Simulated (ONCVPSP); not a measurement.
**Ge: ONCV pseudisation with PBEsol, scalar-relativistic reference atom.**

- Element: Ge (Z = 32)
- Generator: ONCVPSP 4.0.1
- Type: optimised norm-conserving Vanderbilt (ONCV)
- Functional: PBEsol
- Relativity: scalar-relativistic
- Frozen core: [Ne]
- Valence charge: 22
- Reference configuration: 3s2 3p6 3d10 4s2 4p2
- Partial waves: 3s+4s: rc 0.90 bohr, ncon 4, nbas 6, qcut 17.4 1/bohr, 2 projectors; 3p+4p: rc 1.30 bohr, ncon 5, nbas 9, qcut 11.1 1/bohr, 2 projectors; 3d: rc 0.65 bohr, ncon 3, nbas 7, qcut 14.6 1/bohr, 2 projectors, debl 0.9 Ha
- Local potential: polynomial inside 0.55 bohr (lpopt 5, dvloc0 2 Ha)
- Core correction: Teter function, fcfact 4.5, rcfact 1.8

All-electron outer shells of the reference configuration (PBEsol, scalar-relativistic, ld1.x):

| shell | level (eV) | outermost node (bohr) | outermost maximum (bohr) |
| --- | --- | --- | --- |
| 2s | -1370.64 | 0.06 | 0.18 |
| 2p | -1198.08 | – | 0.14 |
| 3s | -168.12 | 0.26 | 0.54 |
| 3p | -115.43 | 0.23 | 0.54 |
| 3d | -29.31 | – | 0.50 |
| 4s | -11.74 | 0.77 | 1.75 |
| 4p | -3.90 | 0.82 | 2.22 |

**Question.** Is a potential produced?

**Answer.** No. ONCVPSP 4.0.1 stopped with "test_data: must have ncon+3 <= nbas <= ncon+5, l= 0": the input breaks a rule of the program on the basis size: nbas must lie between ncon + 3 and ncon + 5.

Timing: the ONCVPSP run behind this lasted 0.02 s of wall time on one thread (processor not recorded).
